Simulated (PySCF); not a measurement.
Match the calculated data to a structure.

All candidates are C2H6OSSi.

| technique | computed result |
| --- | --- |
| NMR, other nuclei | isotropic shieldings of nuclei other than C and H, by class: 324 (1 O), 396 (1 Si), -727 (1 S) ppm [GIAO PBE0/pcSseg-1] |
| 13C NMR | chemical shifts (computed TMS as zero) by class: 328.2 (1 C), 48.4 (1 C) ppm [GIAO PBE0/pcSseg-1] |
| Dipole | 2.18 D [PBE0/pcSseg-1] |
| Rotational structure | rotational constants A, B, C: 4.352, 2.427, 1.603 GHz [GFN2-xTB] |
| 1H NMR | chemical shifts (computed TMS as zero) by class: 5.04 (2 H), 3.55 (3 H), 2.77 (1 H) ppm [GIAO PBE0/pcSseg-1] |

Electronic properties: PySCF, gas phase, density fitting. Levels stand in brackets. One conformer (not necessarily the lowest) at the GFN2-xTB geometry, without solvent, vibrations or thermal averaging. NMR classes are plain means over equivalent atoms (diastereotopic ones count apart unless rotation or inversion swaps them), as if these changed places fast.

Question: Which candidate is it?
A. `C=C[Si@@H](O)S`
B. `C1CS[SiH2]O1`
C. `CC(=S)[SiH2]O`
D. `CC(=O)S[SiH3]`

Answer: C. It is `CC(=S)[SiH2]O`. Numbering: `[CH3:1][C:2](=[S:3])[SiH2:4][OH:5]`. Its formula, C2H6OSSi, gives 1 degree of unsaturation: 0 rings and 1 π bond in the structure found. 2 carbons fall into 2 classes; from least to most shielded: thiocarbonyl carbon [C2] (328.2 ppm), methyl carbon [C1] (48.4 ppm). Hydrogen classes from least to most shielded: 2 H on an oxygen-bound silicon, Si4 (5.04 ppm), 3 H on a methyl carbon, C1 (3.55 ppm), 1 H on a silanol oxygen, O5 (2.77 ppm). The other shieldings belong to: 324 ppm, silanol oxygen [O5]; 396 ppm, oxygen-bound silicon [Si4]; -727 ppm, thiocarbonyl sulfur [S3]. The optimised geometry has point group Cs and is an asymmetric top.

The others, at the same levels:
- `CC(=O)S[SiH3]` fails: its computed 13C shifts are 211.2 (1 C), 32.8 (1 C) ppm, 1H shifts are 4.44 (3 H), 2.61 (3 H) ppm and rotational constant A is 6.208 GHz (against 4.352 GHz).
- `C=C[Si@@H](O)S` fails: its computed 13C shifts are 147.8 (1 C), 141.4 (1 C) ppm, 1H shifts are 6.65 (1 H), 6.39 (1 H), 6.00 (1 H), 5.88 (1 H), 1.60 (1 H), -0.08 (1 H) ppm and rotational constant A is 4.051 GHz (against 4.352 GHz).
- `C1CS[SiH2]O1` fails: its computed 13C shifts are 70.8 (1 C), 36.8 (1 C) ppm, 1H shifts are 5.48 (2 H), 4.11 (2 H), 2.90 (2 H) ppm and smallest rotational constant is 2.206 GHz (against 1.603 GHz).

Each candidate is one conformer, not necessarily the lowest. The conformers computed, where there is a choice (atom-mapped SMILES and torsion angles):
- `[CH3:1][C:2](=[S:3])[SiH2:4][OH:5]`: C1–C2–Si4–O5 180°, H–O5–Si4–C2 0°
- `[CH3:1][C:2](=[O:3])[S:4][SiH3:5]`: C1–C2–S4–Si5 180°
- `[CH2:1]=[CH:2][Si@@H:3]([OH:4])[SH:5]`: C1–C2–Si3–O4 150°, H–O4–Si3–C2 151°, H–S5–Si3–C2 58°

Timing: 6 timed runs behind this (inputs of 11 atoms) took 7.2 to 55 s of wall time each (median 19 s), on one thread of various Arm Neoverse and Intel Xeon processors (where recorded). Some hosts were shared with other jobs, which can slow a run.
